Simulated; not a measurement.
The flerovium anion Fl-, configuration [Rn] 5f14 6d10 7s2 7p3. Calculated with a radial shooting solver on a logarithmic mesh with Libxc functionals: scalar-relativistic Kohn-Sham, r2SCAN, spin-polarised, spherical densities, finite nucleus; open shells are filled with parallel spins first (spin-orbit coupling, left out, can overturn this in heavy ions); meta-GGA in the generalised Kohn-Sham scheme; Fermi nuclear charge, rms radius 6.1 fm (estimated from 0.836 A^(1/3) + 0.57 fm); hard spherical wall at 12 bohr.

Unscreened Slater integrals over Kohn-Sham orbitals (eV). They are taken over the spin-up orbitals. Empty in this configuration: 7d.

\begin{tabular}{lr}
integral & value \\ \hline
F0(7p,7p) & 6.1521 \\
F2(7p,7p) & 3.1398 \\
F0(7p,7s) & 7.5394 \\
G1(7p,7s) & 3.1718 \\
F0(7p,6d) & 7.9076 \\
F2(7p,6d) & 2.2623 \\
G1(7p,6d) & 0.99766 \\
G3(7p,6d) & 0.76203 \\
F0(7p,6p) & 8.1078 \\
F2(7p,6p) & 1.5026 \\
G0(7p,6p) & 0.20200 \\
G2(7p,6p) & 0.27848 \\
F0(7p,7d) & 3.9703 \\
F2(7p,7d) & 1.4891 \\
G1(7p,7d) & 1.3395 \\
G3(7p,7d) & 0.82153 \\
F0(7s,7s) & 10.993 \\
F0(7s,6d) & 12.558 \\
G2(7s,6d) & 4.1707 \\
F0(7s,6p) & 13.445 \\
G1(7s,6p) & 1.5410 \\
F0(7s,7d) & 4.1275 \\
G2(7s,7d) & 0.11559 \\
F0(6d,6d) & 15.793 \\
F2(6d,6d) & 8.3661 \\
F4(6d,6d) & 5.6122 \\
F0(6d,6p) & 18.076 \\
F2(6d,6p) & 8.9386 \\
G1(6d,6p) & 10.109 \\
G3(6d,6p) & 6.3836 \\
F0(6d,7d) & 4.1632 \\
F2(6d,7d) & 0.39932 \\
F4(6d,7d) & 0.11178 \\
G0(6d,7d) & 0.056414 \\
G2(6d,7d) & 0.066200 \\
G4(6d,7d) & 0.052476 \\
F0(6p,6p) & 22.064 \\
F2(6p,6p) & 12.094 \\
F0(6p,7d) & 4.1885 \\
F2(6p,7d) & 0.24653 \\
G1(6p,7d) & 0.092968 \\
G3(6p,7d) & 0.062544 \\
F0(7d,7d) & 3.4276 \\
F2(7d,7d) & 2.0595 \\
F4(7d,7d) & 1.4340 \\
\end{tabular}

Derived for the open shells (J is the average intra-shell exchange parameter used in DFT+U). 7p: J = F2/5 = 0.6280 eV.

Timing: the run behind this needed 0.37 s (wall time) on one thread (processor not recorded).
